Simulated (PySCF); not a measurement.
# Electron correlation in Si²⁺ (silicon, charge +2)

[Ne] 3s1 4s1, high-spin 3S determinant (an excited configuration). Computed with PySCF 2.14 in dyall-av3z (19s12p3d2f, 84 functions), with scalar relativity by spin-free X2C-1e. Frozen: [Ne]; 2 electrons correlated; the 23 highest virtual orbitals of each spin left out.

With two correlated electrons CCSD is exact within the correlated space (frozen core and kept virtual orbitals).

| level | correlation energy (mhartree) |
| --- | --- |
| CCSD | -8.36 |

Diagnostics: T1 = 0.0071, D1 = 0.0142, largest double amplitude 0.064.

Task: Is a single reference adequate?

Result: Yes: T1 lies below 0.03 and no double amplitude reaches 0.07.
